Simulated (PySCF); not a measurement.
Isomers of C5H7NO3Si, mass 157.020 u with the commonest isotopes. The calculation used PBE0/pcSseg-1 in PySCF (dipole) on a GFN2-xTB geometry, gas phase. One conformer each, none proved a minimum here; rigid rotors.

Problem. Order these by out-of-plane moment Σ m c² = (Ia + Ib − Ic)/2, smallest first.
A. `[CH3:1]/[CH:2]=[C:3](/[C:4]#[N:5])[O:6][SiH2:7][O:8][CH:9]=[O:10]` with C2–C3–O6–Si7 174°, C3–O6–Si7–O8 56°, O6–Si7–O8–C9 173°, Si7–O8–C9–O10 -2°
B. `[CH3:1][C:2](=[O:3])[c:4]1[n:5][o:6][cH:7][c:8]1[O:9][SiH3:10]` with C1–C2–C4–N5 0°, C7–C8–O9–Si10 0°
C. `[CH3:1][O:2][C:3](=[O:4])[C@@:5]([SiH3:6])([C:7]#[N:8])[CH:9]=[O:10]` with C1–O2–C3–O4 2°, O2–C3–C5–Si6 -93°, C3–C5–C9–O10 -167°
D. `[CH2:1]=[CH:2][C@H:3]([O:4][SiH2:5][C:6]#[N:7])[C:8](=[O:9])[OH:10]` with C1–C2–C3–O4 5°, C2–C3–O4–Si5 -101°, C3–O4–Si5–C6 168°, C2–C3–C8–O9 111°, C3–C8–O10–H 178°
E. `[O:1]=[CH:2][O:3][Si@@H:4]([OH:5])[n:6]1[cH:7][cH:8][cH:9][cH:10]1` with O1–C2–O3–Si4 1°, C2–O3–Si4–O5 42°, O3–Si4–O5–H -46°, O3–Si4–N6–C7 21°
F. `[CH:1]#[C:2][C:3](=[O:4])[O:5][Si@@H:6]([CH3:7])[NH:8][CH:9]=[O:10]` with C2–C3–O5–Si6 -178°, C3–O5–Si6–C7 -127°, O5–Si6–N8–C9 -179°, Si6–N8–C9–O10 1°

Solution. B (4.40 u·Å²), E (16.15 u·Å²), F (22.11 u·Å²), A (29.10 u·Å²), D (38.34 u·Å²), C (142.80 u·Å²).

Problem. Order these by rotational constant A, smallest first.
A. `[CH2:1]=[CH:2][C@H:3]([O:4][SiH2:5][C:6]#[N:7])[C:8](=[O:9])[OH:10]` with C1–C2–C3–O4 5°, C2–C3–O4–Si5 -101°, C3–O4–Si5–C6 168°, C2–C3–C8–O9 111°, C3–C8–O10–H 178°
B. `[CH3:1][C:2](=[O:3])[c:4]1[n:5][o:6][cH:7][c:8]1[O:9][SiH3:10]` with C1–C2–C4–N5 0°, C7–C8–O9–Si10 0°
C. `[CH3:1]/[CH:2]=[C:3](/[C:4]#[N:5])[O:6][SiH2:7][O:8][CH:9]=[O:10]` with C2–C3–O6–Si7 174°, C3–O6–Si7–O8 56°, O6–Si7–O8–C9 173°, Si7–O8–C9–O10 -2°
D. `[O:1]=[CH:2][O:3][Si@@H:4]([OH:5])[n:6]1[cH:7][cH:8][cH:9][cH:10]1` with O1–C2–O3–Si4 1°, C2–O3–Si4–O5 42°, O3–Si4–O5–H -46°, O3–Si4–N6–C7 21°
E. `[CH3:1][O:2][C:3](=[O:4])[C@@:5]([SiH3:6])([C:7]#[N:8])[CH:9]=[O:10]` with C1–O2–C3–O4 2°, O2–C3–C5–Si6 -93°, C3–C5–C9–O10 -167°
F. `[CH:1]#[C:2][C:3](=[O:4])[O:5][Si@@H:6]([CH3:7])[NH:8][CH:9]=[O:10]` with C2–C3–O5–Si6 -178°, C3–O5–Si6–C7 -127°, O5–Si6–N8–C9 -179°, Si6–N8–C9–O10 1°

Solution. E (1528 MHz), B (1808 MHz), A (2047 MHz), C (2219 MHz), F (2760 MHz), D (3233 MHz).

Problem. Order these by dipole moment, largest first.
A. `[CH:1]#[C:2][C:3](=[O:4])[O:5][Si@@H:6]([CH3:7])[NH:8][CH:9]=[O:10]` with C2–C3–O5–Si6 -178°, C3–O5–Si6–C7 -127°, O5–Si6–N8–C9 -179°, Si6–N8–C9–O10 1°
B. `[CH2:1]=[CH:2][C@H:3]([O:4][SiH2:5][C:6]#[N:7])[C:8](=[O:9])[OH:10]` with C1–C2–C3–O4 5°, C2–C3–O4–Si5 -101°, C3–O4–Si5–C6 168°, C2–C3–C8–O9 111°, C3–C8–O10–H 178°
C. `[CH3:1][O:2][C:3](=[O:4])[C@@:5]([SiH3:6])([C:7]#[N:8])[CH:9]=[O:10]` with C1–O2–C3–O4 2°, O2–C3–C5–Si6 -93°, C3–C5–C9–O10 -167°
D. `[O:1]=[CH:2][O:3][Si@@H:4]([OH:5])[n:6]1[cH:7][cH:8][cH:9][cH:10]1` with O1–C2–O3–Si4 1°, C2–O3–Si4–O5 42°, O3–Si4–O5–H -46°, O3–Si4–N6–C7 21°
E. `[CH3:1]/[CH:2]=[C:3](/[C:4]#[N:5])[O:6][SiH2:7][O:8][CH:9]=[O:10]` with C2–C3–O6–Si7 174°, C3–O6–Si7–O8 56°, O6–Si7–O8–C9 173°, Si7–O8–C9–O10 -2°
F. `[CH3:1][C:2](=[O:3])[c:4]1[n:5][o:6][cH:7][c:8]1[O:9][SiH3:10]` with C1–C2–C4–N5 0°, C7–C8–O9–Si10 0°

Solution. B (6.99 D), C (4.86 D), E (4.01 D), A (3.13 D), F (2.74 D), D (1.26 D).

| SMILES | point group | Ia (u·Å²) | Ib (u·Å²) | Ic (u·Å²) | κ | μa (D) | μb (D) | μc (D) |
| --- | --- | --- | --- | --- | --- | --- | --- | --- |
| COC(=O)[C@@]([SiH3])(C#N)C=O | C1 | 330.74 | 568.86 | 614.01 | -0.81 | 3.37 | 2.67 | 2.27 |
| C#CC(=O)O[Si@@H](C)NC=O | C1 | 183.09 | 831.42 | 970.28 | -0.92 | 2.99 | 0.69 | 0.64 |
| CC(=O)c1nocc1O[SiH3] | Cs | 279.50 | 602.06 | 872.76 | -0.58 | 2.37 | 1.37 | 0.00 |
| C=C[C@H](O[SiH2]C#N)C(=O)O | C1 | 246.93 | 675.45 | 845.70 | -0.79 | 6.94 | 0.59 | 0.54 |
| C/C=C(/C#N)O[SiH2]OC=O | C1 | 227.73 | 798.02 | 967.53 | -0.87 | 3.12 | 2.41 | 0.74 |
| O=CO[Si@@H](O)n1cccc1 | C1 | 156.30 | 726.02 | 850.03 | -0.92 | 0.82 | 0.86 | 0.41 |

Run times: 6 timed runs behind this (PBE0/pcSseg-1 NMR shielding; inputs of 17 atoms) needed 63 to 94 s of wall time each (median 76 s), on one thread of Arm Neoverse N1 or Arm Neoverse V1. The hosts were shared with other jobs, which can slow a run.
